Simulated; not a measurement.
PBE against PBE0 for [Ti(OH2)6]3+, multiplicity 2. Each level is taken at its own relaxed geometries (where no basis is named, def2-SVP; DFT functionals carry a dispersion term only where D3 is named).

The structure compared is the lowest at PBE0 among those that both levels reach and that pass the checks made (modes over 15 cm⁻¹, clear bonding, no singlet with degenerate open orbitals and, where defined, T1 under 0.022 for singlets or 0.03 for open shells and <S²> within 0.1 of the pure value). Its geometry at PBE0:

```xyz
19

Ti     0.0000     0.0000    -0.0001
O     -1.8889    -0.8075     0.2353
H     -2.1288    -1.6692     0.6301
H     -2.7307    -0.4077    -0.0609
O     -0.8868     1.8484    -0.2691
H     -1.3190     2.3895     0.4214
H     -0.9921     2.3484    -1.1026
O     -0.1341    -0.4229    -2.0196
H      0.4040    -0.0535    -2.7476
H     -0.7391    -1.0676    -2.4375
O      0.1339     0.4229     2.0195
H     -0.4044     0.0537     2.7474
H      0.7390     1.0675     2.4375
O      0.8869    -1.8483     0.2691
H      1.3194    -2.3894    -0.4212
H      0.9919    -2.3484     1.1027
O      1.8889     0.8075    -0.2353
H      2.7308     0.4078     0.0611
H      2.1289     1.6690    -0.6303
```
Charge +3, spin multiplicity 2.

```tsv
quantity	PBE	PBE0	PBE − PBE0
mean O–H bond (Å)	0.988	0.978	+0.010
mean O–Ti bond (Å)	2.081	2.068	+0.013
highest mode (cm⁻¹)	3614	3755	-141
harmonic zero-point energy (kcal/mol)	92.50	96.01	-3.51
```

The ab initio and DFT runs are unrestricted. PBE started from a stationary point reached with GFN2-xTB; PBE0 started from a stationary point reached with GFN2-xTB. Only some starts were tried; other isomers or loose complexes may lie lower. Modes are matched by rank, not by symmetry. 

PBE0 is itself an approximate functional, so these are differences between two approximations. Differences are taken before rounding.
Like structures have the same bonds, angles within 12° and torsions within 30°; open shells and d-metal species must also agree within 0.045 Å and 12 % in the top mode, and such a diatomic may not be both longer by over 0.015 Å and stiffer by over 3 % at one level, to screen out the grossest mismatches of electronic state.
The multiplicity was held at 2; other spin states were not compared, and one may lie lower.
Bonds are judged by distance (1.2 times the sum of covalent radii, 1.32 for bridging hydrogen, 1.5 where pieces are held stiffly; atoms across a flat four-ring of two O, N, S or halogen bridges, and doubly bridged s-block atoms, are not joined).
